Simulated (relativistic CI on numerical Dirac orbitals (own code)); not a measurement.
# Slater and spin-orbit integrals, Mc106+

Computed by Dirac-Coulomb-Breit CI, orbitals from a KLI potential per configuration, model QED (radiative potential, 1s self-energy scaled to tabulated hydrogen-like ionisation energies up to Z = 110 and extrapolated), unscaled Slater integrals (own radial code, finite nucleus).

Slater integrals F^k, G^k are unscaled and averaged over j, outside the closed core 1s2; ζ comes from projecting the Hamiltonian with its Breit term on Σ l·s of the shell.

- 2s²2p⁵: ζ(2p) = 6.9232e+07 cm⁻¹; <r>(2p) = 0.03771, <r^2>(2p) = 0.001811 (bohr units).
- 2s²2p⁴3s: F^2(2p,2p) = 2.3242e+06, ζ(2p) = 6.9737e+07, G^1(2p,3s) = 302230 cm⁻¹; <r>(2p) = 0.03758, <r^2>(2p) = 0.001798, <r>(3s) = 0.09445, <r^2>(3s) = 0.01037 (bohr units).
- 2s²2p⁴3p: F^2(2p,2p) = 2.3235e+06, ζ(2p) = 6.976e+07, F^2(2p,3p) = 712400, G^0(2p,3p) = 345090, G^2(2p,3p) = 329000, ζ(3p) = 1.9939e+07 cm⁻¹; <r>(2p) = 0.03759, <r^2>(2p) = 0.0018, <r>(3p) = 0.0995, <r^2>(3p) = 0.01171 (bohr units).

Averages of the first 10 configurations, taken without configuration mixing, which lowers the lowest level and can move excited configurations by several eV; other configurations of the list can lie among them:

| Configuration | Parity | States | Average energy above the lowest level (eV) |
| --- | --- | --- | --- |
| 2s²2p⁵ | odd | 6 | 4291.1 |
| 2s2p⁶ | even | 2 | 13744.0 |
| 2s²2p⁴3s | even | 30 | 27852.2 |
| 2s²2p⁴3p | odd | 90 | 30575.5 |
| 2s²2p⁴3d | even | 150 | 32464.6 |
| 2p⁶3s | even | 2 | 46820.6 |
| 2s2p⁵3s | odd | 24 | 37275.4 |
| 2p⁶3p | odd | 6 | 49512.4 |
| 2s²2p⁴4s | even | 30 | 38445.0 |
| 2p⁶3d | even | 10 | 51407.4 |

Time and hardware: the calculation behind this took 0.85 s of wall time on one thread (processor not recorded).
